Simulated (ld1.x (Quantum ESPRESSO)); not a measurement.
# promethium (Pm): excitation energies, all-electron against TM

Pm (Z = 61), norm-conserving Troullier–Martins (Kleinman–Bylander form), made with ld1.x (Quantum ESPRESSO) 7.5 (PBE, fully relativistic). Core [Kr] 4d10 4f4, reference 5s2 5p6 5d1 6s2 6p0. Waves: 5s (bound): rc 1.50 bohr; 5p (bound): rc 2.30 bohr; 5d (bound): rc 3.40 bohr. Local part: all-electron potential smoothed inside 2.55 bohr (lloc = -2). Core correction: Bessel-smoothed model core inside 0.80 bohr.

Open shells are filled in proportion to 2j + 1 (rel_dist='average').

Occupied shells without a wave of their own: 6s. They enter only through the test configuration that unscreens the potential, and ld1.x also counts them in the model core charge.

Energies are relative to the spin-unpolarised reference configuration 5s2 5p6 5d1 6s2 6p0; without spin polarisation the order of configurations can differ from experiment.

ld1.x takes every shell without a wave as core, so the model core holds the 6s electrons as well and exchange and correlation see them twice. This cancels in the reference configuration, but the file is broken for other ones, and its errors say nothing about a proper core correction.

```json
{"valence configuration": "5s2 5p6 5d1 6s1 6p0", "charge": "+1", "ΔE all-electron (eV)": "6.360", "error AE − PS (meV)": "-316"}
{"valence configuration": "5s2 5p6 5d1 6s0 6p0", "charge": "+2", "ΔE all-electron (eV)": "17.962", "error AE − PS (meV)": "-1083"}
{"valence configuration": "5s2 5p6 5d0 6s0 6p0", "charge": "+3", "ΔE all-electron (eV)": "37.562", "error AE − PS (meV)": "-1698"}
{"valence configuration": "5s2 5p5 5d1 6s2 6p0", "charge": "+1", "ΔE all-electron (eV)": "30.322", "error AE − PS (meV)": "-67"}
{"valence configuration": "5s2 5p6 5d1 6s0 6p2", "charge": "0", "ΔE all-electron (eV)": "5.411", "error AE − PS (meV)": "-480"}
{"valence configuration": "5s2 5p6 5d1 6s1.5 6p0", "charge": "+0.5", "ΔE all-electron (eV)": "2.560", "error AE − PS (meV)": "-109"}
{"valence configuration": "5s2 5p6 5d1 6s0 6p1", "charge": "+1", "ΔE all-electron (eV)": "9.656", "error AE − PS (meV)": "-573"}
```

Run time: the calculation behind this took 2.1 s on one thread (processor not recorded).
